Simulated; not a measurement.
Molecular dynamics of CH10BNOSi2

Input:

```yaml
crystal:
  periodic: [false, false, false]
  atoms:
    - { symbol: B, position_ang: [-1.851497, -1.212082, -0.191101] }
    - { symbol: Si, position_ang: [0.044796, -0.744296, 0.017472] }
    - { symbol: "N", position_ang: [0.987704, -2.028529, -0.733845] }
    - { symbol: O, position_ang: [0.376948, -0.53447, 1.695685] }
    - { symbol: C, position_ang: [0.575158, 0.874215, -0.744793] }
    - { symbol: Si, position_ang: [0.129176, 2.377249, 0.274457] }
    - { symbol: H, position_ang: [-2.659217, -0.41988, -0.499917] }
    - { symbol: H, position_ang: [-2.238653, -2.293138, 0.050616] }
    - { symbol: H, position_ang: [2.016371, -1.887452, -0.632614] }
    - { symbol: H, position_ang: [0.797979, -2.968197, -0.322653] }
    - { symbol: H, position_ang: [0.002111, -1.369659, 2.137515] }
    - { symbol: H, position_ang: [1.657461, 0.861984, -0.906374] }
    - { symbol: H, position_ang: [0.12021, 0.965725, -1.735367] }
    - { symbol: H, position_ang: [0.931775, 2.441992, 1.471143] }
    - { symbol: H, position_ang: [-1.263085, 2.330842, 0.652207] }
    - { symbol: H, position_ang: [0.349863, 3.583395, -0.488232] }
basis:
  gaussian: { orbitals: STO-3G }
hamiltonian:
  xc: pbe0
  dispersion: d4
md:
  timestep: 0.5
  n_steps: 100
  ensemble: nve
  temperature: 300.0
  initial_velocities: maxwell_boltzmann
  seed: 962284
  masses: [{ species: H, mass: 2.014 }]
scf:
  lower_state_search: "off"
```

Command:

```bash
$ dft run input.yaml --threads 1 --pin off --max-ram 2048MiB --backend cpu --events-out ev --progress --plain --runs-dir out
```

It starts from a relaxed structure.

Output, in part (one step line in 2, the closing report, with atoms numbered from 0):

```
md step     0: t =     0.00 fs  T =   300.0 K  F+E_penalty+E_count = -20904.74290460 eV  E_kin = 0.542892 eV  conserved = -20904.20001260 eV  (14 SCF iters)
md step     2: t =     1.00 fs  T =   287.8 K  F+E_penalty+E_count = -20904.72057823 eV  E_kin = 0.520779 eV  conserved = -20904.19979903 eV  (14 SCF iters)
md step     4: t =     2.00 fs  T =   258.3 K  F+E_penalty+E_count = -20904.66674259 eV  E_kin = 0.467416 eV  conserved = -20904.19932613 eV  (14 SCF iters)
md step     6: t =     3.00 fs  T =   227.2 K  F+E_penalty+E_count = -20904.61001552 eV  E_kin = 0.411087 eV  conserved = -20904.19892866 eV  (14 SCF iters)
md step     8: t =     4.00 fs  T =   207.7 K  F+E_penalty+E_count = -20904.57469394 eV  E_kin = 0.375842 eV  conserved = -20904.19885240 eV  (14 SCF iters)
md step    10: t =     5.00 fs  T =   202.6 K  F+E_penalty+E_count = -20904.56575694 eV  E_kin = 0.366664 eV  conserved = -20904.19909264 eV  (14 SCF iters)
md step    12: t =     6.00 fs  T =   204.3 K  F+E_penalty+E_count = -20904.56912670 eV  E_kin = 0.369717 eV  conserved = -20904.19940997 eV  (14 SCF iters)
md step    14: t =     7.00 fs  T =   202.5 K  F+E_penalty+E_count = -20904.56601895 eV  E_kin = 0.366494 eV  conserved = -20904.19952522 eV  (14 SCF iters)
md step    16: t =     8.00 fs  T =   193.5 K  F+E_penalty+E_count = -20904.54951169 eV  E_kin = 0.350155 eV  conserved = -20904.19935683 eV  (14 SCF iters)
md step    18: t =     9.00 fs  T =   182.4 K  F+E_penalty+E_count = -20904.52912140 eV  E_kin = 0.330013 eV  conserved = -20904.19910829 eV  (14 SCF iters)
md step    20: t =    10.00 fs  T =   176.8 K  F+E_penalty+E_count = -20904.51901732 eV  E_kin = 0.319963 eV  conserved = -20904.19905419 eV  (14 SCF iters)
md step    22: t =    11.00 fs  T =   178.6 K  F+E_penalty+E_count = -20904.52233958 eV  E_kin = 0.323111 eV  conserved = -20904.19922832 eV  (14 SCF iters)
md step    24: t =    12.00 fs  T =   182.2 K  F+E_penalty+E_count = -20904.52908552 eV  E_kin = 0.329674 eV  conserved = -20904.19941161 eV  (14 SCF iters)
md step    26: t =    13.00 fs  T =   181.8 K  F+E_penalty+E_count = -20904.52840219 eV  E_kin = 0.328988 eV  conserved = -20904.19941406 eV  (13 SCF iters)
md step    28: t =    14.00 fs  T =   177.1 K  F+E_penalty+E_count = -20904.51982199 eV  E_kin = 0.320567 eV  conserved = -20904.19925518 eV  (13 SCF iters)
md step    30: t =    15.00 fs  T =   173.2 K  F+E_penalty+E_count = -20904.51246554 eV  E_kin = 0.313361 eV  conserved = -20904.19910413 eV  (13 SCF iters)
md step    32: t =    16.00 fs  T =   174.7 K  F+E_penalty+E_count = -20904.51518505 eV  E_kin = 0.316073 eV  conserved = -20904.19911211 eV  (13 SCF iters)
md step    34: t =    17.00 fs  T =   181.4 K  F+E_penalty+E_count = -20904.52757633 eV  E_kin = 0.328294 eV  conserved = -20904.19928265 eV  (13 SCF iters)
md step    36: t =    18.00 fs  T =   188.0 K  F+E_penalty+E_count = -20904.53975496 eV  E_kin = 0.340290 eV  conserved = -20904.19946495 eV  (13 SCF iters)
md step    38: t =    19.00 fs  T =   188.9 K  F+E_penalty+E_count = -20904.54135008 eV  E_kin = 0.341873 eV  conserved = -20904.19947758 eV  (13 SCF iters)
md step    40: t =    20.00 fs  T =   183.9 K  F+E_penalty+E_count = -20904.53213693 eV  E_kin = 0.332857 eV  conserved = -20904.19927957 eV  (14 SCF iters)
md step    42: t =    21.00 fs  T =   179.6 K  F+E_penalty+E_count = -20904.52407326 eV  E_kin = 0.325025 eV  conserved = -20904.19904820 eV  (14 SCF iters)
md step    44: t =    22.00 fs  T =   183.3 K  F+E_penalty+E_count = -20904.53069975 eV  E_kin = 0.331664 eV  conserved = -20904.19903612 eV  (14 SCF iters)
md step    46: t =    23.00 fs  T =   195.2 K  F+E_penalty+E_count = -20904.55251054 eV  E_kin = 0.353207 eV  conserved = -20904.19930367 eV  (14 SCF iters)
md step    48: t =    24.00 fs  T =   206.6 K  F+E_penalty+E_count = -20904.57352763 eV  E_kin = 0.373887 eV  conserved = -20904.19964078 eV  (14 SCF iters)
md step    50: t =    25.00 fs  T =   206.5 K  F+E_penalty+E_count = -20904.57349425 eV  E_kin = 0.373714 eV  conserved = -20904.19978074 eV  (14 SCF iters)
md step    52: t =    26.00 fs  T =   190.1 K  F+E_penalty+E_count = -20904.54369718 eV  E_kin = 0.344068 eV  conserved = -20904.19962898 eV  (14 SCF iters)
md step    54: t =    27.00 fs  T =   162.4 K  F+E_penalty+E_count = -20904.49309047 eV  E_kin = 0.293802 eV  conserved = -20904.19928824 eV  (14 SCF iters)
md step    56: t =    28.00 fs  T =   134.5 K  F+E_penalty+E_count = -20904.44228234 eV  E_kin = 0.243318 eV  conserved = -20904.19896459 eV  (14 SCF iters)
md step    58: t =    29.00 fs  T =   117.2 K  F+E_penalty+E_count = -20904.41098829 eV  E_kin = 0.212149 eV  conserved = -20904.19883882 eV  (13 SCF iters)
md step    60: t =    30.00 fs  T =   115.0 K  F+E_penalty+E_count = -20904.40702613 eV  E_kin = 0.208075 eV  conserved = -20904.19895076 eV  (13 SCF iters)
md step    62: t =    31.00 fs  T =   124.2 K  F+E_penalty+E_count = -20904.42387501 eV  E_kin = 0.224696 eV  conserved = -20904.19917889 eV  (13 SCF iters)
md step    64: t =    32.00 fs  T =   137.3 K  F+E_penalty+E_count = -20904.44788534 eV  E_kin = 0.248534 eV  conserved = -20904.19935118 eV  (13 SCF iters)
md step    66: t =    33.00 fs  T =   148.7 K  F+E_penalty+E_count = -20904.46851260 eV  E_kin = 0.269120 eV  conserved = -20904.19939263 eV  (13 SCF iters)
md step    68: t =    34.00 fs  T =   156.6 K  F+E_penalty+E_count = -20904.48284741 eV  E_kin = 0.283478 eV  conserved = -20904.19936934 eV  (14 SCF iters)
md step    70: t =    35.00 fs  T =   161.8 K  F+E_penalty+E_count = -20904.49211728 eV  E_kin = 0.292749 eV  conserved = -20904.19936788 eV  (14 SCF iters)
md step    72: t =    36.00 fs  T =   164.3 K  F+E_penalty+E_count = -20904.49675015 eV  E_kin = 0.297369 eV  conserved = -20904.19938144 eV  (14 SCF iters)
md step    74: t =    37.00 fs  T =   164.1 K  F+E_penalty+E_count = -20904.49635434 eV  E_kin = 0.296992 eV  conserved = -20904.19936234 eV  (14 SCF iters)
md step    76: t =    38.00 fs  T =   161.8 K  F+E_penalty+E_count = -20904.49217911 eV  E_kin = 0.292865 eV  conserved = -20904.19931407 eV  (14 SCF iters)
md step    78: t =    39.00 fs  T =   159.1 K  F+E_penalty+E_count = -20904.48709988 eV  E_kin = 0.287831 eV  conserved = -20904.19926914 eV  (13 SCF iters)
md step    80: t =    40.00 fs  T =   157.3 K  F+E_penalty+E_count = -20904.48389022 eV  E_kin = 0.284649 eV  conserved = -20904.19924078 eV  (13 SCF iters)
md step    82: t =    41.00 fs  T =   157.5 K  F+E_penalty+E_count = -20904.48419545 eV  E_kin = 0.284952 eV  conserved = -20904.19924355 eV  (13 SCF iters)
md step    84: t =    42.00 fs  T =   159.3 K  F+E_penalty+E_count = -20904.48751404 eV  E_kin = 0.288217 eV  conserved = -20904.19929665 eV  (14 SCF iters)
md step    86: t =    43.00 fs  T =   160.8 K  F+E_penalty+E_count = -20904.49038922 eV  E_kin = 0.291022 eV  conserved = -20904.19936751 eV  (14 SCF iters)
md step    88: t =    44.00 fs  T =   159.8 K  F+E_penalty+E_count = -20904.48855339 eV  E_kin = 0.289174 eV  conserved = -20904.19937928 eV  (14 SCF iters)
md step    90: t =    45.00 fs  T =   155.8 K  F+E_penalty+E_count = -20904.48132574 eV  E_kin = 0.282019 eV  conserved = -20904.19930633 eV  (14 SCF iters)
md step    92: t =    46.00 fs  T =   151.3 K  F+E_penalty+E_count = -20904.47301728 eV  E_kin = 0.273808 eV  conserved = -20904.19920964 eV  (13 SCF iters)
md step    94: t =    47.00 fs  T =   149.4 K  F+E_penalty+E_count = -20904.46950880 eV  E_kin = 0.270356 eV  conserved = -20904.19915281 eV  (13 SCF iters)
md step    96: t =    48.00 fs  T =   152.0 K  F+E_penalty+E_count = -20904.47430985 eV  E_kin = 0.275144 eV  conserved = -20904.19916560 eV  (13 SCF iters)
md step    98: t =    49.00 fs  T =   158.6 K  F+E_penalty+E_count = -20904.48630616 eV  E_kin = 0.287021 eV  conserved = -20904.19928547 eV  (13 SCF iters)
md step   100: t =    50.00 fs  T =   164.9 K  F+E_penalty+E_count = -20904.49782850 eV  E_kin = 0.298336 eV  conserved = -20904.19949272 eV  (13 SCF iters)
Total energy: -20904.49785049 eV, -768.2261264278 hartree
Atom 0 at    -1.863024    -1.012700    -0.172112 Å, force     0.150137    -0.079253    -0.478299 eV/Å
Atom 1 at     0.075738    -0.763727     0.117985 Å, force    -0.437320     0.592821    -0.575101 eV/Å
Atom 2 at     0.961260    -1.965394    -0.755959 Å, force     0.899942     0.436911    -0.904114 eV/Å
Atom 3 at     0.400832    -0.873151     1.795148 Å, force     0.208177     0.450171     0.276746 eV/Å
Atom 4 at     0.672712     0.867739    -0.638888 Å, force    -0.825114    -0.237057    -0.130026 eV/Å
Atom 5 at     0.067513     2.443679     0.143107 Å, force    -0.866335     0.061246     0.716755 eV/Å
Atom 6 at    -2.512697    -0.156523    -0.641017 Å, force     0.005356     0.117670     0.135800 eV/Å
Atom 7 at    -2.434842    -2.014804     0.016649 Å, force     0.038866    -0.148780     0.223058 eV/Å
Atom 8 at     1.958226    -1.727999    -0.963746 Å, force    -0.475735     0.074581     0.065067 eV/Å
Atom 9 at     0.974822    -2.936423    -0.448436 Å, force    -0.319838    -0.858122     0.436467 eV/Å
Atom 10 at    -0.068152    -1.735550     2.049105 Å, force    -0.047569    -0.060223     0.100018 eV/Å
Atom 11 at     1.751146     0.884627    -0.634109 Å, force     0.674129    -0.018921    -0.133954 eV/Å
Atom 12 at     0.351496     0.918459    -1.697750 Å, force     0.229675    -0.457026     0.489064 eV/Å
Atom 13 at     1.049487     2.881256     1.114159 Å, force    -0.167087     0.188177    -0.141011 eV/Å
Atom 14 at    -1.210321     2.231913     0.828115 Å, force     0.533892    -0.026734    -0.108316 eV/Å
Atom 15 at    -0.241684     3.465066    -0.836472 Å, force     0.398825    -0.035461     0.027845 eV/Å
Dipole moment:     0.097584    -0.209600     0.025847 e Å
```

The run went to its last step. The conserved energy stayed within 0.073 meV per atom of its start (net change 0.033 meV per atom), so the integration is sound. A run of 0.05 ps of so small a system gives no equilibrium averages. Limits of this set-up: minimal basis.

The same pairs are bonded in the first frame and the last. Pairs count as bonded within 1.25 times the sum of covalent radii (0.12 Å more for H–H).

Last frame:

```xyz
16
Properties=species:S:1:pos:R:3
B -1.863 -1.013 -0.172
Si 0.076 -0.764 0.118
N 0.961 -1.965 -0.756
O 0.401 -0.873 1.795
C 0.673 0.868 -0.639
Si 0.068 2.444 0.143
H -2.513 -0.157 -0.641
H -2.435 -2.015 0.017
H 1.958 -1.728 -0.964
H 0.975 -2.936 -0.448
H -0.068 -1.736 2.049
H 1.751 0.885 -0.634
H 0.351 0.918 -1.698
H 1.050 2.881 1.114
H -1.210 2.232 0.828
H -0.242 3.465 -0.837
```

Run time: 4.3 min on 1 thread of Arm Neoverse V2, on a shared host, peak memory 0.23 GiB.
